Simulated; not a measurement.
`C=CC=CC=N` + `[OH][AlH2]` → `N=C[O][AlH2]` + `C=CC=C`  (substitution at a C–C bond)

Computed with an electronic-structure code on PBE0-D4/def2-TZVP structures; ΔE is electronic, products minus reactants. CCSD(T)/CBS adds triple-zeta CCSD(T) − MP2 to the extrapolated MP2 energy (def2 sets, frozen cores). This one scheme is used for every species. Functionals use def2-TZVPP. Each species was taken in one conformer, which may not be the lowest.

`C=CC=CC=N`:

```xyz
13

C    -0.884    1.746   -1.972
C    -0.168    0.724   -1.502
C    -0.202    0.287   -0.128
C     0.512   -0.738    0.358
C     0.446   -1.143    1.747
N     1.134   -2.119    2.185
H    -1.546    2.314   -1.326
H    -0.833    2.045   -3.012
H     0.487    0.172   -2.173
H    -0.858    0.839    0.545
H     1.176   -1.312   -0.281
H    -0.230   -0.552    2.380
H     0.966   -2.264    3.179
```

`[OH][AlH2]`:

```xyz
5

O    -0.526    1.056    0.298
Al    0.100   -0.403   -0.299
H    -0.296    1.416    1.153
H     1.121   -1.237    0.580
H    -0.399   -0.832   -1.732
```

`N=C[O][AlH2]`:

```xyz
8

N     0.914    1.451    0.899
C     0.028    0.601    1.172
O    -0.689   -0.160    0.334
Al   -0.421   -1.035   -1.109
H     1.075    1.522   -0.107
H    -0.248    0.435    2.215
H    -1.710   -1.680   -1.738
H     1.051   -1.133   -1.667
```

`C=CC=C`:

Z-matrix (Å, degrees):
```
C
C 1 1.332
H 1 1.085 2 121.2
H 1 1.083 2 121.7 3 180.0
C 2 1.449 1 124.1 3 0.0
H 2 1.088 1 119.5 3 -180.0
C 5 1.332 2 124.1 1 -180.0
H 5 1.088 2 116.4 1 0.0
H 7 1.083 5 121.7 2 -180.0
H 7 1.085 5 121.2 2 0.0
```

| level | ΔE (eV) |
| --- | --- |
| PBE-D4 | 0.31 |
| ωB97X-V | 0.22 |
| B2PLYP | 0.30 |
| PBE0 | 0.30 |
| HF/def2-TZVPP | 0.16 |
| CCSD/def2-TZVPP | 0.28 |
| SCS-MP2/def2-QZVPP | 0.35 |
| HF/CBS(def2) | 0.16 |

What does CCSD(T)/CBS give? (Best estimate.)

The program gave: +0.33 eV. The listed levels differ from it by -0.02, -0.11, -0.03, -0.03, -0.17, -0.05, 0.02, -0.17 eV.

Largest T1 diagnostic among the species: 0.015.

In def2-TZVPP, CCSD(T) changes the Hartree–Fock value by +0.14 eV (the triples alone add +0.02 eV) and MP2 changes it by +0.21 eV.

CCSD(T)/CBS has its own doubt, a few kJ/mol and more with outer-core shells, so smaller differences from it don't rank the levels.

Wall times of runs on species here (5 to 13 atoms): PBE-D4/def2-TZVPP single point (4 runs), 0.7 to 2.9 s each on 2 to 4 threads; PBE0-D4/def2-TZVPP single point (4 runs), 0.7 to 3 s each on 2 to 4 threads; PBE0-D4/def2-TZVP relaxation (4 runs), 2.9 s to 1.9 min each on 2 to 4 threads; MP2/def2-QZVPP single point (3 runs), 16 to 36 s each on 2 to 4 threads; CCSD(T)/def2-TZVPP single point (4 runs), 2.9 s to 4.9 min each on 2 to 4 threads; PBE0-D4/def2-TZVP vibrational analysis (3 runs), 22 s to 2.1 min each on 2 threads. The processor was Arm Neoverse V1 (where recorded). Some hosts were shared with other jobs. The program was a development build.
